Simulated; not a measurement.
One change: `[CH3][Ga]([F])[SH]` becomes `C[O][Ga]([F])[SH]`.

PBE0-D4/def2-TZVP geometries, multiplicity 1. Each molecule was computed in one conformer, which needn't be the lowest.

Scalar relativity is left out up to krypton.

```csv
property,`[CH3][Ga]([F])[SH]`
size of the dipole moment (ωB97M-V/def2-TZVPP) / D,3.34
HOMO–LUMO gap (ωB97M-V/def2-TZVPP) / eV,11.06
HOMO–LUMO gap (B3LYP/def2-TZVPP) / eV,6.63
zero-point energy (PBE0-D4/def2-TZVP) / kJ/mol,124.6
HOMO–LUMO gap (PBE0/def2-TZVPP) / eV,7.16
LUMO energy (ωB97M-V/def2-TZVPP) / eV,0.99
```

Question: Give the same properties after the change, and the shifts. (Estimate.)

Answer: Computed: 
```csv
property,`C[O][Ga]([F])[SH]`,shift
size of the dipole moment (ωB97M-V/def2-TZVPP) / D,1.52,-1.82
HOMO–LUMO gap (ωB97M-V/def2-TZVPP) / eV,11.02,-0.04
HOMO–LUMO gap (B3LYP/def2-TZVPP) / eV,6.31,-0.32
zero-point energy (PBE0-D4/def2-TZVP) / kJ/mol,140.3,15.7
HOMO–LUMO gap (PBE0/def2-TZVPP) / eV,6.90,-0.26
LUMO energy (ωB97M-V/def2-TZVPP) / eV,0.76,-0.23
```

With PBE0 the HOMO falls by 0.15 eV and the LUMO falls by 0.41 eV, so the gap narrows by about 0.26 eV. PBE moves the HOMO by 0.02 eV and ωB97M-V by -0.19 eV. The zero-point energy changes by 15.7 kJ/mol with +3 modes. Dipoles are sizes alone; their direction can turn.

B3LYP here is the variant with VWN-RPA as its local correlation; programs differ in this.

Positive LUMOs are unbound, so they and the gaps depend on the basis.

Wall-clock times of runs on species here (8 to 9 atoms): PBE0-D4/def2-TZVPP single point (2 runs), 2.4 to 4.6 s each on 2 to 4 threads; PBE0-D4/def2-TZVP vibrational analysis (2 runs), 81 to 93 s each on 2 to 4 threads, plus one NVIDIA H100 GPU for one of the runs. They ran on AMD EPYC 7R13 or Arm Neoverse V1 (where recorded). Some hosts and some GPUs were shared with other jobs. The program was a development build.
